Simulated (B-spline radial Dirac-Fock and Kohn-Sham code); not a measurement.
## Muonic X-ray lines of ²⁶⁸Db

Nucleus: ²⁶⁸Db, Gaussian distribution, rms radius 5.9599 fm (empirical formula).

Calculated with an atomic code on a B-spline grid, using the Dirac equation of a negative muon with reduced mass in the field of a spherical finite nucleus, with the Uehling potential to all orders; nuclear polarisation, deformation, hyperfine structure, self-energy, higher-order vacuum polarisation, relativistic recoil and electron screening are left out. For strongly deformed nuclei the low levels mix with nuclear rotations, which this model lacks.

```tsv
transition	energy (keV)	point nucleus, no QED (keV)
2p3/2 → 1s1/2	7680	29690
2p1/2 → 1s1/2	7355	27850
3p3/2 → 1s1/2	11580	34120
3d5/2 → 2p3/2	3734	4555
3d3/2 → 2p1/2	3952	6273
4f7/2 → 3d5/2	1541	1547
4f5/2 → 3d3/2	1622	1647
5g9/2 → 4f7/2	712.2	708.3
6h11/2 → 5g9/2	384.4	382.7
```

The 2p fine-structure splitting is 324.8 keV, and 2s lies 2029 keV above 2p1/2.
